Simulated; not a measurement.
Reactions of FH₅NPSi (`N[SiH](F)P`).

Isolated molecules relaxed with PBE0-D4/def2-TZVP; ΔE leaves out vibrations. CCSD(T)/CBS adds triple-zeta CCSD(T) − MP2 to the extrapolated MP2 energy (def2 sets, frozen cores). This one scheme is used for every species. DFT in def2-TZVPP. For Ge, Se outer-core shells are correlated without core-valence functions, which leaves a few kJ/mol of doubt a bond. Scalar relativity is left out up to krypton. Each species was taken in one conformer, which may not be the lowest.

| reaction | CCSD(T)/CBS(def2) (kJ/mol) |
| --- | --- |
| `N[SiH](F)P` + `N[SiH](O)[SiH2][SiH3]` → `F[SiH]([SiH3])P` + `N[SiH2][SiH](N)O` | 51 |
| `N[SiH](F)P` + `CO[SiH2][SeH]` → `CO[SiH2]P` + `N[SiH](F)[SeH]` | ? |
| `N[SiH](F)P` + `C[SiH2][GeH2][OH]` → `N[SiH](O)F` + `C[SiH2][GeH2][PH2]` | -110 |
| `N[SiH](F)P` + `N[SiH2]N[SiH](N)O` → `N[Si@H](O)N[Si@@H](N)F` + `N[SiH2]P` | -2 |

Problem. Fill in the missing values. (Estimate.)

Solution. The program gave: `N[SiH](F)P` + `CO[SiH2][SeH]` → `CO[SiH2]P` + `N[SiH](F)[SeH]`: +2.6 kJ/mol.

Largest T1 diagnostic: 0.014, for `F[SiH]([SiH3])P`.

Wall times of runs on species here: PBE0-D4/def2-TZVP vibrational analysis (8 runs), 72 s to 5.6 min each. They ran on 2 to 4 threads of various AMD EPYC, Arm Neoverse and Intel Xeon processors (where recorded). Some shared hosts; development build.
